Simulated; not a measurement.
Results at the PBE0-D4/def2-TZVP geometry: HOMO–LUMO gap (PBE0/def2-TZVPP) 3.71 eV; LUMO energy (PBE0/def2-TZVPP) -3.09 eV; ideal-gas entropy at 298 K and 1 bar (rigid rotor, harmonic PBE0-D4/def2-TZVP) 265 J/(mol·K).

Q: Which molecule gave them?
A. `Oc1ccncc1`
B. `O=[N+]([O-])Cl`
C. `C#CC(C)C`
D. `[Ag][I]`

A: D. The others give `Oc1ccncc1`: 6.93, -0.49, 309; `O=[N+]([O-])Cl`: 6.63, -2.82, 271; `C#CC(C)C`: 8.58, 0.93, 317.

Wall times of runs on species here: PBE0-D4/def2-TZVP vibrational analysis (4 runs), 9 s to 4.9 min each. They ran on 2 to 4 threads of various AMD EPYC, Arm Neoverse and Intel Xeon processors. Shared hosts; development build.
